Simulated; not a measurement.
Intended: C2H6N (SMILES C[N-]C), charge -1, singlet, at a GFN2-xTB geometry (a gas-phase anion, which may not be bound at this level), the program with MP2/6-31G.

Here is a job for the program.
Input:
```yaml
crystal:
  periodic: [false, false, false]
  atoms:
    - {symbol: C, position_ang: [-0.00450711, -0.16012117, 1.14423294]}
    - {symbol: N, position_ang: [0.05359214, 0.63577940, -0.00002007]}
    - {symbol: C, position_ang: [-0.02236646, -0.15868797, -1.14422288]}
    - {symbol: H, position_ang: [0.82977693, -0.94369191, 1.23989698]}
    - {symbol: H, position_ang: [0.05529176, 0.46516035, 2.04681331]}
    - {symbol: H, position_ang: [-0.95658511, -0.79311257, 1.25393224]}
    - {symbol: H, position_ang: [0.81031525, -0.94213013, -1.25387748]}
    - {symbol: H, position_ang: [0.02334443, 0.46772410, -2.04684276]}
    - {symbol: H, position_ang: [-0.97604679, -0.79155078, -1.23984221]}
basis:
  gaussian:
    orbitals: 6-31G
total_charge: -1.5
magnetization: {spin_polarized: false}
correlation: {method: mp2}
```

It wrote (shortened):

```
Error: invalid value for `total_charge`: a molecule in open space takes a whole number
```

Problem. Why isn't this the intended calculation, and what should change?

Solution. The charge isn't a whole number. The program stops before any SCF cycle: `Error: invalid value for 'total_charge': a molecule in open space takes a whole number`. Mend: a whole number.
```diff
     orbitals: 6-31G
-total_charge: -1.5
+total_charge: -1
 magnetization: {spin_polarized: false}
```
The mended run converges to -133.79608 Eh.
